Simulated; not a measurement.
IrH(CO)4 (C4HIrO4). Total charge 0; singlet. Geometry PBE-D4/def2-SVP.

```xyz
10

Ir   -0.121   -0.066    0.007
H    -1.562   -0.849    0.094
C     1.615    0.881   -0.099
O     2.625    1.433   -0.160
C    -0.072   -0.453    1.915
O    -0.103   -0.714    3.042
C    -1.236    1.404   -0.614
O    -1.952    2.238   -0.977
C     0.306   -1.499   -1.239
O     0.499   -2.376   -1.970
```

In the def2 sets Ir takes a core potential; there is no spin–orbit coupling.

Estimate the orbital energies around the gap (eV) with PBE-D4/def2-TZVP, PBE-D4/def2-TZVPD, B97M-V/def2-TZVP, PBE0-D4/def2-SVP, CAM-B3LYP-D4/def2-TZVP.


```csv
orbital,PBE-D4/def2-TZVP,PBE-D4/def2-TZVPD,B97M-V/def2-TZVP,PBE0-D4/def2-SVP,CAM-B3LYP-D4/def2-TZVP
HOMO−9,-11.64,-11.66,-12.01,-13.39,-14.97
HOMO−8,-11.64,-11.66,-12.01,-13.39,-14.97
HOMO−7,-11.44,-11.47,-11.86,-13.20,-14.77
HOMO−6,-11.44,-11.47,-11.86,-13.20,-14.77
HOMO−5,-11.42,-11.45,-11.82,-13.19,-14.76
HOMO−4,-8.78,-8.80,-9.10,-9.91,-11.36
HOMO−3,-8.42,-8.45,-8.65,-9.73,-10.93
HOMO−2,-8.42,-8.44,-8.65,-9.72,-10.93
HOMO−1,-6.60,-6.63,-6.68,-7.59,-8.85
HOMO,-6.59,-6.62,-6.68,-7.59,-8.85
LUMO,-2.45,-2.50,-2.13,-1.32,-0.25
LUMO+1,-2.40,-2.45,-2.13,-1.31,-0.21
LUMO+2,-2.35,-2.41,-2.05,-1.19,-0.05
LUMO+3,-2.35,-2.40,-2.04,-1.19,-0.05
LUMO+4,-1.58,-1.62,-1.25,-0.40,0.76
LUMO+5,-1.58,-1.62,-1.24,-0.40,0.76
```

Wall-clock times with 10 atoms in the input: PBE0-D4/def2-SVP single point, 2.7 s; PBE-D4/def2-TZVP single point, 3.3 s; PBE-D4/def2-TZVPD single point, 6 s; CAM-B3LYP-D4/def2-TZVP single point, 7 s; B97M-V/def2-TZVP single point, 13 s. They ran on 4 threads of Intel Xeon Platinum 8259CL. Each time covers all that its run computed. The hosts were shared, so the times are rough. The program was a development build.
